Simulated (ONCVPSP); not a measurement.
Ba ONCV: all-electron and pseudo phase curves

barium (Ba), optimised norm-conserving Vanderbilt (ONCV), made with ONCVPSP 4.0.1 (PBE, scalar-relativistic). Core [Kr] 4d10, reference 5s2 5p6 6s1.5 (charge +0.5). Waves: 5s+6s: rc 2.35 bohr, ncon 5, nbas 10, qcut 4 1/bohr, 2 projectors; 5p: rc 2.70 bohr, ncon 4, nbas 7, qcut 4.5 1/bohr, 3 projectors, debl 3.9 Ha; d scattering state at 0.02 Ha: rc 3.38 bohr, ncon 4, nbas 8, qcut 4 1/bohr, 2 projectors, debl 0.7 Ha. Local part: polynomial inside 2.10 bohr (lpopt 5, dvloc0 6 Ha). Core correction: Teter function, fcfact 3, rcfact 1.05.

In the d channel the program set the typed energies aside and used -0.163, 0.537 Ha.

The phase is arctan(r·R′/R) of the radial function R(r), unwrapped; energies in Ha, scanned from -3 to 5 Ha. A pole is an energy at which the radial function vanishes at the test radius. The pseudo phase is shifted by a multiple of π to meet the all-electron one at the reference energy, and phase errors are pseudo minus all-electron; the curves can meet again beyond the range given. Levels narrower than the energy grid can be missing from the lists of poles.

For each channel, where are the poles, and over which energies does the pseudopotential scatter like the atom?

```json
{"channel": "s", "radius (bohr)": "2.39", "reference energy (Ha)": "-0.20", "poles, all-electron": "-0.98, 3.82", "poles, pseudo": "-0.98, 3.81", "unbroken range about the reference energy with phases within 0.05 rad": "the whole range", "phase error 1 Ha above the reference energy (rad)": "-0.000"}
{"channel": "p", "radius (bohr)": "2.74", "reference energy (Ha)": "-0.79", "poles, all-electron": "-0.51, 2.97", "poles, pseudo": "-0.51, 2.97", "unbroken range about the reference energy with phases within 0.05 rad": "the whole range", "phase error 1 Ha above the reference energy (rad)": "-0.001"}
{"channel": "d", "radius (bohr)": "3.44", "reference energy (Ha)": "-0.16", "poles, all-electron": "0.13, 2.19", "poles, pseudo": "0.13, 2.19", "unbroken range about the reference energy with phases within 0.05 rad": "below 3.5", "phase error 1 Ha above the reference energy (rad)": "-0.000"}
```

Phases in the s channel:

```tsv
E (Ha)	all-electron	pseudo
-2.98	1.278	1.278
-2.54	1.200	1.200
-2.10	0.993	0.993
-1.66	-0.267	-0.267
-1.22	-1.426	-1.426
-0.78	-1.644	-1.644
-0.34	-1.773	-1.773
0.10	-1.930	-1.930
0.54	-2.276	-2.276
0.98	-3.345	-3.345
1.42	-4.186	-4.186
1.86	-4.441	-4.441
2.30	-4.553	-4.553
2.74	-4.617	-4.618
3.18	-4.662	-4.663
3.62	-4.698	-4.698
4.06	-4.729	-4.730
4.50	-4.760	-4.762
4.94	-4.795	-4.798
```

The ONCVPSP run behind this needed 4.2 s of wall time on one thread (processor not recorded).
